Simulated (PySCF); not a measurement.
**AtS₂⁻, singlet: structure and spectrum**

Level of theory: PBE0 in PySCF with At def2-TZVPD with ECP60, S def2-TZVPD; scalar-relativistic core potentials, no spin–orbit coupling; density-fitted integrals.

The structure is a minimum.

- Point group: C2v
- Bond lengths: At–S 2.432 Å (×2)
- Bond angles: S–At–S 114.2°
- Highest occupied level: -1.23 eV
- Entropy at 298.15 K and 1 bar: 311.1 J/(mol K)
- Rotational constants: 0.1968, 0.06324, 0.04786 cm⁻¹
- Enthalpy at 298.15 K above 0 K: 13.69 kJ/mol
- Lowest empty level: 1.65 eV
- Principal polarisabilities: 86.8, 99.8, 169.6 bohr³
- Rotational symmetry number: 2
- Zero-point energy: 4.8 kJ/mol
- Principal quadrupole moments (Buckingham, traceless) about the centre of mass: -19.48, 8.18, 11.30 D Å
- Heat capacity Cp at 298.15 K: 54.6 J/(mol K)
- Dipole moment about the centre of mass: 5.65 D

Harmonic modes (masses in u: At 209.987, S 31.972):
```
symmetry  ω (cm⁻¹)  IR (km/mol)  μ (u)
      a1       113          7.3  36.29
      b2       341         88.1  37.60
      a1       353          4.0  34.71
```

In C2v the vibrations span 2a1 + b2. Here b1 is antisymmetric to the molecular plane and b2 lies in it.

Charges (e); Mulliken and Löwdin values are unreliable with diffuse functions:
```tsv
atom	Mulliken	Löwdin	polar tensor	Mayer order to At1
At1	0.42	0.30	0.46	–
S2,3	-0.71	-0.65	-0.73	1.09
```

Mulliken populations on At1 (electrons outside its core potential): s 3.97, p 10.29, d 10.27, f 0.05.

Counting electrons, astatine keeps 4 of its valence electrons outside its bonds, so the VSEPR class is AX2E2 and the expected shape is bent (C2v), as computed.

Only a few start shapes were tried, so a lower isomer may exist. The lowest empty level of this anion is unbound, so it and the gap depend on the basis. With an element this heavy the missing spin–orbit coupling can shift these numbers.

The final relaxation and frequency run took roughly 2.1 core-minutes on a shared host.
